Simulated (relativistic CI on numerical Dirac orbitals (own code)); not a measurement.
# Sensitivity of the levels of Rf³¹⁺ to α and to the nuclear radius

These numbers are calculated, not measured: Dirac-Coulomb-Breit CI, orbitals from a KLI potential per configuration, derivatives by finite differences, unscaled Slater integrals, QED left out (own radial code, finite nucleus).

Configuration list (outside the closed core [Kr] 4d10 4f14): 5s²5p⁶5d⁵, 5s²5p⁶5d⁴5f, 5s²5p⁴5d⁷, 5s²5p⁶5d⁴6s, 5s5p⁶5d⁶, 5s²5p⁶5d³6s², 5p⁶5d⁷, 5p⁶5d⁵6s². Levels of other configurations are missing.

With x = (α/α₀)² − 1 an excitation energy changes as ω = ω₀ + qx; K = 2q/ω₀ is the relative enhancement. Terms are leading LS components, so labels can repeat. The field-shift factor is F = δν/δ⟨r²⟩ for the transition from the lowest level.

Lowest level 5s²5p⁶5d⁵ ²D5/2.

```csv
Level,ω₀ (cm⁻¹),q (cm⁻¹),K,F (GHz/fm²)
5s²5p⁶5d⁵ ⁶S5/2,163253,196400,2.41,43.6
5s²5p⁶5d⁵ ⁴G7/2,192758,193800,2.01,43.6
5s²5p⁶5d⁵ ⁴D3/2,194231,195100,2.01,42
5s²5p⁶5d⁵ ²H11/2,200941,192800,1.92,45.7
5s²5p⁶5d⁵ ²G9/2,211054,195400,1.85,45
5s²5p⁶5d⁵ ²D5/2,217519,197800,1.82,45.7
5s²5p⁶5d⁵ ⁴P1/2,224654,204400,1.82,44.9
5s²5p⁶5d⁵ ²F7/2,228353,195600,1.71,42.9
5s²5p⁶5d⁵ ²D3/2,265993,205200,1.54,49.5
5s²5p⁶5d⁵ ⁶S5/2,351473,388500,2.21,84.1
5s²5p⁶5d⁵ ⁴D7/2,374461,391300,2.09,85.2
5s²5p⁶5d⁵ ⁴G11/2,380539,389500,2.05,88.1
5s²5p⁶5d⁵ ⁴G9/2,382862,390000,2.04,86.2
```

At this charge energies of transitions that change n are usually good to better than 1 %, and those within a shell (Δn = 0) to a few per cent. Terms inside the open d or f shell come out 10 to 20 % too wide with unscaled integrals.
